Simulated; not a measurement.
Steps of a relaxation of `O[CH]1[CH2][Al]1[Cl]` with RKS PBE0-D4/def2-TZVP.

```sh
$ dft run in.yaml --threads 4 --pin off --events-out ev --progress --plain --max-ram 10444MiB
```

```yaml
crystal:
  periodic: [false, false, false]
  atoms:
    - {symbol: O, position_ang: [0.227008, 1.181315, 1.371705]}
    - {symbol: C, position_ang: [-0.367781, 0.276555, 0.488327]}
    - {symbol: C, position_ang: [0.564091, -0.903960, 0.031396]}
    - {symbol: Al, position_ang: [-0.279389, -0.023891, -1.456711]}
    - {symbol: Cl, position_ang: [-0.432535, 0.091956, -3.562796]}
    - {symbol: H, position_ang: [-0.450715, 1.829799, 1.638065]}
    - {symbol: H, position_ang: [-1.333908, -0.134549, 0.870754]}
    - {symbol: H, position_ang: [0.549357, -1.839076, 0.624855]}
    - {symbol: H, position_ang: [1.612472, -0.524448, -0.022696]}
basis:
  gaussian: {orbitals: def2-TZVP}
hamiltonian: {xc: pbe0, dispersion: d4}
relax: {f_tol: 0.005, max_steps: 150}
```

Positions (Å) and forces (eV/Å) along the path, 13 of 13 steps:

```xyz
9
step=1 energy=-23295.9962 eV
O     0.227    1.181    1.372   -0.611    0.312    0.096
C    -0.368    0.277    0.488   -0.332   -0.320   -0.313
C     0.564   -0.904    0.031    0.226    0.008    0.095
Al   -0.279   -0.024   -1.457    0.161   -0.162    0.275
Cl   -0.433    0.092   -3.563    0.001    0.013    0.440
H    -0.451    1.830    1.638    0.504   -0.419   -0.163
H    -1.334   -0.135    0.871    0.550    0.226   -0.137
H     0.549   -1.839    0.625   -0.024    0.520   -0.342
H     1.612   -0.524   -0.023   -0.475   -0.177    0.048
9
step=2 energy=-23296.0364 eV
O     0.221    1.177    1.361   -0.168    0.134    0.064
C    -0.370    0.275    0.475   -0.161   -0.187   -0.253
C     0.565   -0.901    0.031    0.099    0.072   -0.025
Al   -0.271   -0.033   -1.450    0.101   -0.109    0.288
Cl   -0.440    0.102   -3.532   -0.017    0.026    0.113
H    -0.446    1.823    1.623    0.160   -0.099   -0.042
H    -1.315   -0.140    0.865    0.162    0.084   -0.041
H     0.541   -1.824    0.618   -0.029    0.148   -0.115
H     1.603   -0.525   -0.008   -0.147   -0.068    0.011
9
step=3 energy=-23296.0463 eV
O     0.212    1.177    1.351    0.052    0.025    0.068
C    -0.371    0.268    0.466   -0.056    0.020   -0.099
C     0.573   -0.903    0.036    0.034   -0.014    0.004
Al   -0.258   -0.046   -1.435    0.010   -0.024   -0.016
Cl   -0.456    0.126   -3.503   -0.017    0.021   -0.016
H    -0.446    1.832    1.596   -0.009    0.035   -0.006
H    -1.310   -0.144    0.855   -0.010   -0.041    0.036
H     0.537   -1.824    0.612   -0.016   -0.030    0.007
H     1.606   -0.532    0.005    0.012    0.007    0.021
9
step=4 energy=-23296.0425 eV rejected
O     0.204    1.188    1.341    0.045   -0.212   -0.112
C    -0.375    0.268    0.450   -0.039   -0.033    0.178
C     0.585   -0.904    0.043    0.206    0.056   -0.066
Al   -0.233   -0.059   -1.441   -0.045    0.046   -0.027
Cl   -0.501    0.168   -3.498    0.017   -0.007    0.057
H    -0.440    1.868    1.550   -0.090    0.050   -0.039
H    -1.278   -0.199    0.864   -0.148    0.154    0.016
H     0.508   -1.838    0.593   -0.014   -0.021    0.042
H     1.618   -0.539    0.081    0.067   -0.032   -0.050
9
step=5 energy=-23296.0495 eV
O     0.207    1.177    1.349   -0.006   -0.006    0.013
C    -0.375    0.264    0.460   -0.014    0.011    0.004
C     0.583   -0.906    0.041    0.035   -0.007   -0.011
Al   -0.246   -0.055   -1.436   -0.004    0.009   -0.012
Cl   -0.480    0.154   -3.498   -0.001    0.002    0.011
H    -0.442    1.853    1.564    0.007    0.000   -0.028
H    -1.304   -0.164    0.858   -0.012    0.001    0.016
H     0.529   -1.832    0.607   -0.005   -0.012    0.001
H     1.617   -0.536    0.038    0.000    0.001    0.006
9
step=6 energy=-23296.0507 eV
O     0.200    1.174    1.349   -0.050    0.016    0.005
C    -0.378    0.257    0.460   -0.007   -0.004    0.048
C     0.591   -0.909    0.044    0.023    0.008   -0.013
Al   -0.239   -0.059   -1.432   -0.005    0.019   -0.014
Cl   -0.496    0.179   -3.488    0.007   -0.007    0.015
H    -0.437    1.874    1.524    0.044   -0.046   -0.039
H    -1.302   -0.180    0.863   -0.007    0.012    0.004
H     0.526   -1.843    0.599   -0.001    0.006    0.001
H     1.624   -0.539    0.064   -0.004   -0.006   -0.006
9
step=7 energy=-23296.0512 eV
O     0.184    1.158    1.371    0.035   -0.101   -0.043
C    -0.390    0.241    0.478    0.093   -0.005   -0.033
C     0.589   -0.910    0.043   -0.019    0.003    0.015
Al   -0.246   -0.045   -1.422   -0.022   -0.053    0.027
Cl   -0.484    0.196   -3.480    0.001    0.013    0.038
H    -0.413    1.903    1.453   -0.063    0.129    0.037
H    -1.305   -0.209    0.885   -0.022    0.006   -0.020
H     0.532   -1.845    0.596    0.008   -0.013   -0.041
H     1.621   -0.536    0.058   -0.011    0.020    0.020
9
step=8 energy=-23296.0525 eV
O     0.181    1.158    1.369   -0.091    0.069   -0.012
C    -0.390    0.236    0.479    0.025    0.003   -0.022
C     0.593   -0.913    0.046   -0.005    0.007    0.016
Al   -0.247   -0.053   -1.417    0.004   -0.011    0.005
Cl   -0.490    0.212   -3.471   -0.003    0.003    0.016
H    -0.409    1.915    1.433    0.076   -0.066    0.008
H    -1.308   -0.212    0.885   -0.002   -0.006    0.000
H     0.536   -1.855    0.586   -0.001    0.000   -0.009
H     1.622   -0.533    0.073   -0.005    0.001   -0.001
9
step=9 energy=-23296.0527 eV
O     0.183    1.160    1.365   -0.032    0.017    0.000
C    -0.388    0.239    0.475    0.009    0.001    0.007
C     0.594   -0.913    0.047    0.003   -0.002    0.000
Al   -0.243   -0.056   -1.420   -0.001    0.002   -0.005
Cl   -0.495    0.209   -3.471    0.000    0.000    0.003
H    -0.412    1.911    1.445    0.026   -0.020   -0.004
H    -1.307   -0.208    0.879   -0.001   -0.001    0.000
H     0.534   -1.854    0.587    0.000    0.003    0.000
H     1.624   -0.534    0.076   -0.003    0.000    0.000
9
step=10 energy=-23296.0528 eV
O     0.177    1.156    1.369   -0.033    0.035    0.005
C    -0.391    0.235    0.477    0.006    0.002    0.003
C     0.595   -0.913    0.048    0.003   -0.006   -0.003
Al   -0.242   -0.056   -1.417   -0.005    0.000    0.000
Cl   -0.498    0.218   -3.467    0.001   -0.001    0.001
H    -0.405    1.919    1.426    0.029   -0.032   -0.003
H    -1.308   -0.216    0.880   -0.001    0.000   -0.002
H     0.535   -1.857    0.586    0.001    0.002   -0.001
H     1.624   -0.533    0.080   -0.003    0.000    0.001
9
step=11 energy=-23296.0462 eV rejected
O     0.164    1.153    1.380    0.292    0.083    0.078
C    -0.378    0.235    0.478   -0.223   -0.009   -0.067
C     0.597   -0.921    0.040   -0.083    0.204    0.050
Al   -0.257   -0.061   -1.417    0.086    0.011    0.057
Cl   -0.488    0.218   -3.467   -0.021   -0.004   -0.032
H    -0.409    1.922    1.424   -0.033   -0.005   -0.031
H    -1.296   -0.203    0.885   -0.142   -0.155   -0.047
H     0.536   -1.856    0.588    0.017   -0.084    0.039
H     1.620   -0.532    0.072    0.107   -0.042   -0.046
9
step=12 energy=-23296.0528 eV
O     0.174    1.155    1.372   -0.004    0.002    0.002
C    -0.391    0.234    0.478    0.003    0.006   -0.002
C     0.596   -0.914    0.049   -0.004    0.000   -0.001
Al   -0.243   -0.056   -1.416    0.002   -0.001    0.000
Cl   -0.498    0.220   -3.465   -0.001    0.000   -0.001
H    -0.401    1.923    1.419    0.003   -0.002   -0.001
H    -1.309   -0.218    0.880    0.000   -0.004    0.001
H     0.537   -1.858    0.585    0.000   -0.001    0.001
H     1.624   -0.532    0.080    0.000    0.000    0.000
9
step=13 energy=-23296.0528 eV
O     0.172    1.154    1.374    0.001    0.000    0.001
C    -0.392    0.233    0.479   -0.002    0.000    0.000
C     0.596   -0.914    0.049    0.002    0.002    0.000
Al   -0.242   -0.056   -1.415    0.000   -0.001    0.002
Cl   -0.499    0.222   -3.464    0.000    0.000    0.000
H    -0.398    1.925    1.414   -0.001   -0.001   -0.001
H    -1.309   -0.220    0.880   -0.002    0.001   -0.001
H     0.537   -1.858    0.585    0.000    0.000    0.000
H     1.624   -0.532    0.082    0.002   -0.001   -0.001
```

Hardware: 4 threads of an Arm Neoverse V1 on a shared host. Wall time 42 s, peak host memory 0.48 GiB.
